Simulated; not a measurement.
Isomers of CH₈GeOSi, relaxed with PBE0-D4/def2-TZVP; electronic energies, one conformer each and not always the lowest. Functionals use def2-TZVPP; CBS adds triple-zeta CCSD(T) − MP2 to the MP2 limit of def2-TZVPP and def2-QZVPP.

Outer-core shells of Ge are correlated without core-valence functions. Scalar relativity is left out up to krypton. Spin–orbit coupling is left out.

(1) Order them by energy at frozen-core CCSD(T)/CBS, lowest first. (Estimate.)
A. `C[SiH2][O][GeH3]`
B. `CO[SiH2][GeH3]`
C. `O[CH]([SiH3])[GeH3]`

(2) How do PBE-D4, MP2/CBS(def2), B3LYP-D4, HF/CBS(def2) place them (kJ/mol, against `C[SiH2][O][GeH3]`)? (An estimate is asked.)

## Answers

(1) A (0.0 kJ/mol), B (128.1 kJ/mol), C (263.0 kJ/mol).

(2) Computed: 
```csv
isomer,PBE-D4,MP2/CBS(def2),B3LYP-D4,HF/CBS(def2)
`O[CH]([SiH3])[GeH3]`,239.9,272.4,262.3,299.3
`CO[SiH2][GeH3]`,106.8,138.5,120.1,142.6
```

B3LYP here is the variant with VWN-RPA as its local correlation; programs differ in this.

Wall times of runs on species here (12 atoms): PBE-D4/def2-TZVPP single point (3 runs), 2.7 to 4.7 s each; CCSD(T)/def2-TZVPP single point (3 runs), 3.8 to 6.5 min each. They ran on 4 threads of various Arm Neoverse processors. The hosts were shared, and the program was a development build.
